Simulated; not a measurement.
Start from `NBOCF` and change one atom or group to get `N#COCF`.

PBE0-D4/def2-TZVP geometries, multiplicity 1. Each molecule was computed in one conformer, which needn't be the lowest.

```
                             property  `NBOCF`
HOMO–LUMO gap (B3LYP/def2-TZVPP) / eV     8.57
HOMO energy (ωB97M-V/def2-TZVPP) / eV   -10.51
    LUMO energy (PBE/def2-TZVPP) / eV     0.00
    HOMO energy (PBE/def2-TZVPP) / eV    -6.69
   HOMO energy (PBE0/def2-TZVPP) / eV    -8.13
  HOMO energy (B3LYP/def2-TZVPP) / eV    -7.87
```

**Question.** What does the change do to each property? (Best estimate.)

**Answer.** Computed: 
| property | `N#COCF` | shift |
| --- | --- | --- |
| HOMO–LUMO gap (B3LYP/def2-TZVPP) / eV | 9.07 | 0.50 |
| HOMO energy (ωB97M-V/def2-TZVPP) / eV | -11.44 | -0.93 |
| LUMO energy (PBE/def2-TZVPP) / eV | -0.42 | -0.42 |
| HOMO energy (PBE/def2-TZVPP) / eV | -7.65 | -0.96 |
| HOMO energy (PBE0/def2-TZVPP) / eV | -9.10 | -0.97 |
| HOMO energy (B3LYP/def2-TZVPP) / eV | -8.86 | -0.99 |

With PBE0 the HOMO falls by 0.97 eV and the LUMO falls by 0.39 eV, so the gap widens by about 0.58 eV. PBE moves the HOMO by -0.96 eV and ωB97M-V by -0.93 eV.

B3LYP here is the variant with VWN-RPA as its local correlation; programs differ in this.

Positive LUMOs are unbound, so they and the gaps depend on the basis.

Wall-clock times of runs on species here (7 to 10 atoms): PBE0-D4/def2-TZVPP single point (2 runs), 1.6 to 1.8 s each; wB97M-V/def2-TZVPP single point (2 runs), 6 to 6.5 s each; PBE0-D4/def2-TZVP relaxation (2 runs), 19 to 23 s each. They ran on 2 to 4 threads of AMD EPYC 7R13 or Arm Neoverse V2. The hosts were shared, and the program was a development build.
